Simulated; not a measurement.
Ideal-gas functions of C₂H₄F₂Si (`F[C@H]1C[Si@@H]1F`) at 400 K and 1 bar, from a frequency run at PBE0-D4/def2-TZVP.

Molar mass 94.14 g/mol, point group C1 (symmetry number 1), electronic degeneracy 1, moments of inertia 53.302, 209.518, 227.775 u Å². Harmonic wavenumbers (cm⁻¹, unscaled): 153, 202, 265, 405, 553, 640, 682, 722, 786, 870, 937, 960, 1029, 1131, 1160, 1350, 1402, 2293, 3114, 3127, 3204.

Use S(trans) = R[1.5 ln M + 2.5 ln T − 1.1517]; rotational temperatures θ = 24.2544 K / I; S(rot) = R[ln(√π/σ · √(T³/θAθBθC)) + 1.5]; for each mode x = 1.438777 ν̃/T, S = R[x/(eˣ − 1) − ln(1 − e⁻ˣ)] and H = RT x/(eˣ − 1); 1 cm⁻¹ = 0.0119627 kJ/mol; R = 8.31446 J/(mol·K).

Task: By hand: the entropy, in J/(mol·K).

Result: Translation 171.6. Rotation: θ = 0.455, 0.1158, 0.1065 K, giving 113.5. Vibration, mode by mode: 13.38, 11.15, 9.02, 5.88, 3.84, 3.00, 2.67, 2.38, 1.99, 1.56, 1.29, 1.21, 0.99, 0.73, 0.67, 0.38, 0.33, 0.02, 0.00, 0.00, 0.00, in all 60.5. Electronic 0.0. Sum 345.6 J/(mol·K).

Task: By hand: H − E and G − E in kJ/mol, counted from the electronic energy.

Result: Zero-point energy ½ × 24985 × 0.0119627 = 149.4; thermal vibration 14.4; translation, rotation and pV give 4 RT = 13.3. H − E = 177.1 kJ/mol, and G − E = 177.1 − 400 × 345.6/1000 = 38.9 kJ/mol.

Vibration gives 18 % of the entropy. The sum counts one conformer and one mirror image; others add a mixing term.

Wall-clock times of runs on this molecule (9 atoms): PBE0-D4/def2-TZVP relaxation, 36 s; PBE0-D4/def2-TZVP vibrational analysis, 3 min. They ran on 2 threads of Arm Neoverse V1. The hosts were shared with other jobs. The program was a development build.
